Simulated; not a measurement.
Species: Np III. Configuration: [Rn] 5f5.

Calculated with a radial shooting solver on a logarithmic mesh with Libxc functionals: non-relativistic Kohn-Sham, LB94 model potential, spin-polarised, spherical densities, point nucleus; open shells are filled with parallel spins first (spin-orbit coupling, left out, can overturn this in heavy ions); relativity is left out, which matters for an element this heavy.

Energy parts (eV):
kinetic: 717827.09
electron-nucleus: -1701062.65
Hartree: 278687.60
(The LB94 potential has no energy functional, so no total or exchange-correlation energy is given.)

Orbitals (lengths in bohr, moments of r in powers of bohr):
orbital	occ.	eigenvalue (eV)	<r^2>	<r^4>
1s up	1	-102984.7	0.0003526	3.127e-07
1s down	1	-102984.7	0.0003526	3.127e-07
2s up	1	-17925.39	0.005407	0.00004880
2s down	1	-17925.42	0.005407	0.00004880
2p up	3	-17357.78	0.003966	0.00003020
2p down	3	-17357.81	0.003966	0.00003020
3s up	1	-4549.803	0.03250	0.001562
3s down	1	-4549.512	0.03250	0.001561
3p up	3	-4269.274	0.02962	0.001352
3p down	3	-4269.033	0.02962	0.001352
3d up	5	-3743.158	0.02238	0.0008609
3d down	5	-3743.035	0.02238	0.0008606
4s up	1	-1167.222	0.1461	0.03014
4s down	1	-1167.036	0.1461	0.03017
4p up	3	-1036.852	0.1464	0.03090
4p down	3	-1036.655	0.1465	0.03094
4d up	5	-793.3015	0.1448	0.03191
4d down	5	-793.0649	0.1449	0.03195
4f up	7	-455.6643	0.1353	0.03201
4f down	7	-455.3357	0.1354	0.03207
5s up	1	-264.5592	0.6174	0.5335
5s down	1	-264.1827	0.6149	0.5287
5p up	3	-214.0607	0.6740	0.6475
5p down	3	-213.5575	0.6705	0.6399
5d up	5	-125.8517	0.8432	1.069
5d down	5	-125.0167	0.8353	1.047
5f up	5	-27.2829	1.946	7.703
5f down	0	-25.6247	1.948	7.986
6s up	1	-53.5376	3.103	13.88
6s down	1	-51.3060	3.159	14.52
6p up	3	-39.5495	3.965	23.26
6p down	3	-37.5691	4.104	25.18

The highest occupied level is 5f up at -27.283 eV. For comparison, the ionisation energy in NIST's Atomic Spectra Database is 19.7 eV (semi-empirical). In exact Kohn-Sham theory the highest level is minus the ionisation energy, but local and semilocal functionals leave it too shallow, through self-interaction and a potential that decays too fast; potentials with the right tail come closer. The density falls to 0.001 e/bohr^3 at r = 3.77 bohr.

Timing: the run behind this took 0.53 s on one thread (processor not recorded).
